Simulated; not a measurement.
The protactinium ion Pa2+, configuration [Rn] 5f3 (not the ground configuration).

Calculated with a radial shooting solver on a logarithmic mesh with Libxc functionals: scalar-relativistic Kohn-Sham, MS2 meta-GGA, spin-unpolarised, spherical densities, finite nucleus; meta-GGA in the generalised Kohn-Sham scheme; Fermi nuclear charge, rms radius 5.6995 fm.

Energy parts (hartree):
total: -27189.4060
kinetic: 31797.1329
electron-nucleus: -68640.6964
Hartree: 10114.8507
exchange-correlation: -460.6931

Orbitals (lengths in bohr, moments of r in powers of bohr; <r^-3> diverges for s and p1/2):
| orbital | occ. | eigenvalue (hartree) | <r^4> | <r^2> | <r^-3> |
|---|---|---|---|---|---|
| 1s | 2 | -4151.419 | 2.076e-07 | 0.0002700 | - |
| 2s | 2 | -773.7442 | 0.00002856 | 0.004037 | - |
| 2p | 6 | -645.3600 | 0.00002574 | 0.003591 | 45340 |
| 3s | 2 | -195.0411 | 0.001007 | 0.02584 | - |
| 3p | 6 | -159.2159 | 0.001193 | 0.02761 | 10950 |
| 3d | 10 | -127.5448 | 0.0009222 | 0.02300 | 1228 |
| 4s | 2 | -49.70227 | 0.02046 | 0.1197 | - |
| 4p | 6 | -37.97044 | 0.02827 | 0.1392 | 2856 |
| 4d | 10 | -25.94024 | 0.03584 | 0.1525 | 291.7 |
| 4f | 14 | -13.15649 | 0.04258 | 0.1539 | 64.67 |
| 5s | 2 | -11.16119 | 0.3812 | 0.5215 | - |
| 5p | 6 | -7.58906 | 0.6284 | 0.6628 | 654.5 |
| 5d | 10 | -3.76053 | 1.346 | 0.9395 | 53.96 |
| 6s | 2 | -2.04756 | 9.785 | 2.610 | - |
| 6p | 6 | -1.21928 | 23.35 | 3.967 | 99.86 |
| 7s | 0 | -0.50007 | 322.7 | 15.04 | - |
| 6d | 0 | -0.46919 | 149.2 | 9.595 | 4.295 |
| 5f | 3 | -0.44908 | 27.59 | 3.418 | 4.311 |
| 7p | 0 | -0.33811 | 857.9 | 24.53 | 14.79 |

The highest occupied level is 5f at -12.220 eV. The configuration is held as typed, so some empty levels lie below it. The electron density at the nucleus is 6.294e+06 e/bohr^3 (large components only). The density falls to 0.001 e/bohr^3 at r = 3.88 bohr. Summed over all electrons, <r^2> = 58.93 bohr^2, which gives a Langevin (diamagnetic) susceptibility term of -46.7 x 10^-6 cm^3/mol.

Cost: the run behind this took 0.17 s on one thread (processor not recorded).
